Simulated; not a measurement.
BClH2Zn: structure from calculated spectroscopic constants

These gas-phase data were calculated for one isomer of BClH2Zn at BLYP-D3(BJ)/def2-SVP (harmonic, unscaled wavenumbers; equilibrium rotational constants with average atomic masses):

```
rotational constants            : 37.42, 1.876, 1.786 GHz
all wavenumbers above 1500 cm⁻¹ : 2524, 1748
```

Candidates:

(1) `Cl[BH][ZnH]`, a singlet
(2) `[BH2][Zn][Cl]`, a singlet

Problem. Which structure fits?

Solution. Candidate (1). 1 mode lies between 2350 and 2900 cm⁻¹, one for each B–H bond, while (2) has 2.

The same quantities for all candidates:

```tsv
	rotational constants (GHz)	wavenumbers above 1500 cm⁻¹	E above the lowest, BLYP-D3(BJ)/def2-SVP (kcal/mol)
(1)	37.42, 1.876, 1.786	2524, 1748	8.1
(2)	233.2, 2.5, 2.473	2602, 2504	0.0
```

Harmonic stretches to hydrogen usually lie a few per cent above observed fundamentals. Programs: an electronic-structure code.

Time and hardware: 4 timed runs behind this (inputs of 5 atoms) took 2.5 to 15 s of wall time each, on 2 threads of Arm Neoverse V2. The hosts were shared with other jobs. The program was a development build.
